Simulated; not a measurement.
The same ligand exchange along the group B, Al, Ga.

Calculated with an electronic-structure code (gas phase, PBE0-D4/def2-TZVP geometries, no zero-point term in ΔE). CBS: MP2 limit from def2 TZ/QZ plus the TZ coupled-cluster correction, frozen cores. This one scheme is used for every species. DFT in def2-TZVPP. B3LYP here is the variant with VWN-RPA as its local correlation; programs differ in this. For Ga outer-core shells are correlated without core-valence functions, which leaves a few kJ/mol of doubt a bond. Scalar relativity is left out up to krypton. Each species was taken in one conformer, which may not be the lowest.

```csv
reaction,PBE0-D4 (kJ/mol),B3LYP-D4 (kJ/mol)
`C=CBCl` + CH₃SH → `CSBCl` + `C=C`,-61,-58
`C=[CH][AlH][Cl]` + CH₃SH → `C[S][AlH][Cl]` + `C=C`,-101,-98
`C=[CH][GaH][Cl]` + CH₃SH → `C[S][GaH][Cl]` + `C=C`,-95,-95
```

(1) Give the CCSD(T)/CBS values in the same order. (An estimate is asked.)

Largest T1 diagnostic: 0.013, for `CSBCl`.

Results:

(1) The calculation gave: -60, -100, -92 kJ/mol.

Wall times of runs on species here: PBE0-D4/def2-TZVP vibrational analysis (8 runs), 7.5 s to 4.6 min each. They ran on 2 to 4 threads of AMD EPYC 7R13 or Intel Xeon 6975P-C (where recorded). Some shared hosts; development build.
